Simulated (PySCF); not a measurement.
FNa, charge +1, doublet, at a fixed, unrelaxed geometry whose bond is shorter than that of the free NaF molecule (a state made from the parent by changing its charge; the spin is typed, not shown lowest).

The PySCF input:
```python
from pyscf import gto, scf

mol = gto.Mole()
mol.atom = '''
    Na   -0.468200   -0.386100   -0.632500
    F     0.468200    0.386100    0.632500
'''
mol.basis = 'aug-cc-pvdz'
mol.charge = 1
mol.spin = 1
mol.verbose = 4
mol.build()

mf = scf.UHF(mol)
mf.kernel()
mf.analyze()
```

Question: What is the computed <S^2> (HF/aug-cc-pVDZ run with PySCF)?

Answer: 0.754

Question: What HOMO energy does HF/aug-cc-pVDZ give?

Answer: -26.15 eV

Question: Give the nuclear repulsion energy at this geometry.

Answer: 29.8834 Eh

The <S^2> and HOMO energy belong to the state on which the SCF converged, with the unpaired electron in the F 2p orbital along the bond. It isn't shown to be the lowest: a state with the hole in a 2p orbital across the bond wasn't tried. The nuclear repulsion depends only on the geometry.
